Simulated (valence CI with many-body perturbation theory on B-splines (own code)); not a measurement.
Th7+: electric-dipole lines

Computed by relativistic CI+MBPT: five valence electrons over a frozen Dirac-Fock core [Xe] 4f14 5d10, a basis of 11 s, 11 p, 10 d, 8 f, 5 g, 2 h functions for each j, with the one-electron correlation potential Σ1, the two-electron term Σ2, the three-electron term Σ3, Breit, model QED; selected CI, second order for the rest, scaled by the run's own slope (own B-spline code, finite nucleus).

No measured spectrum was set against this ion. As an estimate, levels hold to about 250 cm⁻¹ or 0.2 % of their energy and the worst to 1 %, as in measured heavy ions of charge 2 to 7; those with d or f electrons hold less well. Among the levels kept, up to 2300 cm⁻¹ of a level comes from second order outside the variational space, and about a tenth of that is noise between levels of different J, which matters for small intervals.

Lines 201 to 250 of 522 in falling wavelength, among levels below 407890 cm⁻¹, chosen from the strongest by gf and those to the six lowest levels. Wavelengths and rates use the calculated energies, so an error of 400 cm⁻¹ moves a line at 641.0 Å by 0.26 % and its rate by three times that or more. Electric multipoles are in the length gauge, E1 and E2 with the static RPA response of the core. Weak lines are less certain than strong ones. Lines between different terms over intervals too small for the method are left out, as are lines whose strength nearly cancels. Where a level lies close to another of its J and parity, the split of strength between their lines is uncertain. The highest levels of a list are the least certain.

Levels are named by their leading jj configuration (3d3/2^4 stands for four electrons in 3d with j = 3/2), which in mixed levels can hold well under half, so a name can repeat and another be missing. Letters in brackets count levels of one name in rising energy.

| λ vac (Å) | Upper | Lower | A (s⁻¹) | S (a.u.) with core polarisation | S without |
| --- | --- | --- | --- | --- | --- |
| 641.0 | (5f7/2 6s 6p1/2^2 6p3/2) J=7/2 [b] | (5f7/2 6s^2 6p1/2 6p3/2) J=7/2 [b] | 2.30e+08 | 2.39e-01 | 3.49e-01 |
| 640.2 | (5f5/2 6s 6p1/2^2 6p3/2) J=7/2 [b] | (5f7/2 6s^2 6p1/2 6p3/2) J=9/2 [b] | 3.17e+08 | 3.28e-01 | 4.77e-01 |
| 634.9 | (6s^2 6p1/2^2 6d5/2) J=5/2 | (6s^2 6p1/2 6p3/2^2) J=3/2 | 1.34e+08 | 1.02e-01 | 1.69e-01 |
| 634.2 | (5f7/2 6s 6p1/2^2 6p3/2) J=9/2 [b] | (5f7/2 6s^2 6p1/2 6p3/2) J=11/2 | 1.03e+09 | 1.29e+00 | 1.89e+00 |
| 631.7 | (5f5/2 6s 6p1/2^2 6p3/2) J=7/2 [b] | (5f7/2 6s^2 6p1/2 6p3/2) J=7/2 [a] | 1.68e+08 | 1.67e-01 | 2.43e-01 |
| 630.0 | (5f5/2 6s 6p1/2^2 6p3/2) J=7/2 [b] | (5f7/2 6s^2 6p1/2 6p3/2) J=9/2 [a] | 5.08e+08 | 5.02e-01 | 7.28e-01 |
| 622.2 | (6s 6p1/2^2 6p3/2^2) J=3/2 | (6s^2 6p1/2 6p3/2^2) J=5/2 | 1.06e+09 | 5.03e-01 | 7.49e-01 |
| 621.5 | (6s^2 6p1/2^2 7p3/2) J=3/2 | (6s^2 6p1/2^2 6d3/2) J=3/2 | 7.51e+08 | 3.56e-01 | 3.44e-01 |
| 612.7 | (5f7/2 6s 6p1/2^2 6p3/2) J=5/2 [b] | (5f7/2 6s^2 6p1/2 6p3/2) J=7/2 [b] | 3.80e+08 | 2.59e-01 | 3.79e-01 |
| 607.0 | (5f7/2 6s 6p1/2^2 6p3/2) J=7/2 [b] | (5f7/2 6s^2 6p1/2 6p3/2) J=7/2 [a] | 1.19e+08 | 1.05e-01 | 1.57e-01 |
| 606.9 | (5f5/2 6s 6p1/2^2 6p3/2) J=7/2 [b] | (5f5/2 6s^2 6p1/2 6p3/2) J=5/2 [a] | 1.32e+08 | 1.17e-01 | 1.62e-01 |
| 606.3 | (5f7/2 6s 6p1/2^2 6p3/2) J=9/2 [b] | (5f7/2 6s^2 6p1/2 6p3/2) J=9/2 [b] | 5.22e+08 | 5.75e-01 | 8.38e-01 |
| 605.3 | (5f7/2 6s 6p1/2^2 6p3/2) J=7/2 [b] | (5f7/2 6s^2 6p1/2 6p3/2) J=9/2 [a] | 2.21e+08 | 1.94e-01 | 2.78e-01 |
| 604.3 | (6s^2 6p1/2 6p3/2 7p1/2) J=1/2 | (6s 6p1/2^2 6p3/2^2) J=3/2 | 5.28e+08 | 1.15e-01 | 1.15e-01 |
| 598.7 | (5f7/2 6s 6p1/2^2 6p3/2) J=9/2 [b] | (5f7/2 6s^2 6p1/2 6p3/2) J=7/2 [a] | 1.54e+08 | 1.63e-01 | 2.23e-01 |
| 594.9 | (6s 6p1/2 6p3/2^3) J=3/2 | (6s^2 6p3/2^3) J=3/2 | 5.88e+08 | 2.44e-01 | 3.71e-01 |
| 591.9 | (5f5/2 6s 6p1/2^2 6p3/2) J=5/2 [b] | (5f5/2 6s^2 6p1/2 6p3/2) J=7/2 [a] | 3.07e+08 | 1.88e-01 | 2.62e-01 |
| 591.5 | (6s 6p1/2^2 6p3/2^2) J=3/2 | (6s^2 6p1/2 6p3/2^2) J=3/2 | 4.21e+08 | 1.72e-01 | 2.56e-01 |
| 585.0 | (6s 6p1/2 6p3/2^3) J=1/2 | (6s^2 6p3/2^3) J=3/2 | 9.36e+08 | 1.85e-01 | 2.56e-01 |
| 577.4 | (5f5/2 6s 6p1/2^2 6p3/2) J=3/2 [b] | (5f5/2 6s^2 6p1/2 6p3/2) J=5/2 [a] | 2.65e+08 | 1.01e-01 | 1.37e-01 |
| 575.1 | (5f5/2 6s^2 6p1/2 6d3/2) J=9/2 | (5f7/2 6s^2 6p1/2 6p3/2) J=9/2 [c] | 1.94e+08 | 1.82e-01 | 2.10e-01 |
| 571.9 | (6s^2 6p3/2^2 6d3/2) J=7/2 | (5f5/2 6s^2 6p1/2 6p3/2) J=5/2 [b] | 1.42e+08 | 1.05e-01 | 1.37e-01 |
| 565.8 | (6s^2 6p3/2^2 6d5/2) J=9/2 | (5f7/2 6s^2 6p1/2 6p3/2) J=7/2 [a] | 1.11e+08 | 9.92e-02 | 1.34e-01 |
| 553.9 | (6s^2 6p1/2 6p3/2 6d3/2) J=3/2 [a] | (6s^2 6p1/2 6p3/2^2) J=1/2 | 8.34e+07 | 2.80e-02 | 3.06e-02 |
| 551.7 | (6s^2 6p1/2 6p3/2 6d3/2) J=1/2 [a] | (6s^2 6p1/2 6p3/2^2) J=1/2 | 9.86e+07 | 1.63e-02 | 1.82e-02 |
| 541.0 | (5f5/2 6s^2 6p1/2 6d3/2) J=5/2 [a] | (5f5/2 6s^2 6p1/2 6p3/2) J=3/2 [b] | 1.95e+08 | 9.12e-02 | 1.08e-01 |
| 537.5 | (5f7/2 6s^2 6p1/2 6d3/2) J=3/2 | (5f7/2 6s^2 6p1/2 6p3/2) J=3/2 | 7.79e+08 | 2.39e-01 | 2.81e-01 |
| 537.2 | (5f7/2 6s^2 6p1/2 6d3/2) J=7/2 | (5f7/2 6s^2 6p1/2 6p3/2) J=9/2 [c] | 1.74e+08 | 1.07e-01 | 1.27e-01 |
| 536.6 | (6s^2 6p1/2 6p3/2 6d5/2) J=3/2 [a] | (6s^2 6p1/2 6p3/2^2) J=1/2 | 4.00e+07 | 1.22e-02 | 1.59e-02 |
| 535.9 | (6s^2 6p1/2^2 7s) J=1/2 | (6s^2 6p1/2 6p3/2^2) J=1/2 | 1.01e+08 | 1.54e-02 | 2.14e-02 |
| 535.7 | (5f5/2 6s^2 6p1/2 6d3/2) J=9/2 | (5f7/2 6s^2 6p1/2 6p3/2) J=9/2 [b] | 2.17e+08 | 1.65e-01 | 1.91e-01 |
| 531.5 | (5f5/2 6s 6p1/2 6p3/2^2) J=5/2 [b] | (5f7/2 6s^2 6p1/2 6p3/2) J=5/2 [b] | 2.04e+08 | 9.07e-02 | 1.04e-01 |
| 529.9 | (5f7/2 6s^2 6p1/2 6d3/2) J=9/2 [b] | (5f7/2 6s^2 6p1/2 6p3/2) J=9/2 [c] | 2.52e+08 | 1.85e-01 | 2.27e-01 |
| 528.8 | (6s^2 6p1/2 6p3/2 6d5/2) J=7/2 [b] | (5f5/2 6s^2 6p1/2^2) J=5/2 | 4.57e+08 | 2.67e-01 | 3.50e-01 |
| 528.5 | (5f5/2 6s^2 6p1/2 6d3/2) J=9/2 | (5f7/2 6s^2 6p1/2 6p3/2) J=9/2 [a] | 2.43e+08 | 1.77e-01 | 2.01e-01 |
| 526.2 | (5f7/2 6s^2 6p1/2 6d3/2) J=9/2 [a] | (5f7/2 6s^2 6p1/2 6p3/2) J=11/2 | 1.43e+08 | 1.03e-01 | 1.29e-01 |
| 523.8 | (5f7/2 6s 6p1/2 6p3/2^2) J=3/2 | (5f7/2 6s^2 6p1/2 6p3/2) J=3/2 | 4.39e+08 | 1.25e-01 | 1.53e-01 |
| 520.0 | (6s^2 6p3/2^2 6d5/2) J=3/2 | (5f5/2 6s^2 6p1/2 6p3/2) J=1/2 | 4.23e+08 | 1.18e-01 | 1.52e-01 |
| 518.7 | (5f7/2 6s^2 6p1/2 6d3/2) J=11/2 | (5f7/2 6s^2 6p1/2 6p3/2) J=11/2 | 1.86e+08 | 1.53e-01 | 1.61e-01 |
| 516.4 | (6s^2 6p1/2 6p3/2 6d3/2) J=5/2 [a] | (6s^2 6p1/2 6p3/2^2) J=5/2 | 2.13e+08 | 8.67e-02 | 1.02e-01 |
| 514.9 | (6s^2 6p1/2 6p3/2 6d3/2) J=3/2 [a] | (6s^2 6p1/2 6p3/2^2) J=5/2 | 5.87e+08 | 1.58e-01 | 1.86e-01 |
| 514.3 | (5f5/2 6s 6p1/2 6p3/2^2) J=9/2 | (5f7/2 6s^2 6p1/2 6p3/2) J=9/2 [c] | 2.61e+08 | 1.75e-01 | 2.11e-01 |
| 513.2 | (5f7/2 6s^2 6p1/2 6d3/2) J=9/2 [b] | (5f7/2 6s^2 6p1/2 6p3/2) J=7/2 [b] | 1.78e+08 | 1.18e-01 | 1.33e-01 |
| 512.8 | (5f5/2 6s 6p1/2^2 6p3/2) J=7/2 [a] | (5f7/2 6s^2 6p1/2^2) J=7/2 | 1.26e+08 | 6.73e-02 | 9.42e-02 |
| 511.6 | (6s^2 6p1/2 6p3/2 6d5/2) J=3/2 [c] | (5f5/2 6s^2 6p1/2^2) J=5/2 | 7.52e+07 | 1.99e-02 | 3.01e-02 |
| 510.1 | (5f5/2 6s^2 6p1/2 6d3/2) J=3/2 [b] | (5f7/2 6s^2 6p1/2 6p3/2) J=3/2 | 6.66e+08 | 1.74e-01 | 2.01e-01 |
| 508.3 | (5f5/2 6s^2 6p1/2 6d3/2) J=5/2 [b] | (5f7/2 6s^2 6p1/2 6p3/2) J=5/2 [b] | 2.90e+08 | 1.13e-01 | 1.33e-01 |
| 505.9 | (5f5/2 6s 6p1/2 6p3/2^2) J=7/2 [b] | (5f5/2 6s^2 6p1/2 6p3/2) J=7/2 [b] | 7.21e+08 | 3.69e-01 | 4.68e-01 |
| 505.4 | (6s^2 6p1/2 6p3/2 6d5/2) J=5/2 [c] | (5f5/2 6s^2 6p1/2^2) J=5/2 | 7.04e+07 | 2.69e-02 | 3.30e-02 |
| 504.0 | (5f5/2 6s^2 6p1/2 6d5/2) J=5/2 | (5f7/2 6s^2 6p1/2 6p3/2) J=5/2 [b] | 1.61e+09 | 6.11e-01 | 7.36e-01 |

The run behind this took 16 min of wall time on one thread of Intel Xeon at 2.3 GHz. The host was shared with other jobs.
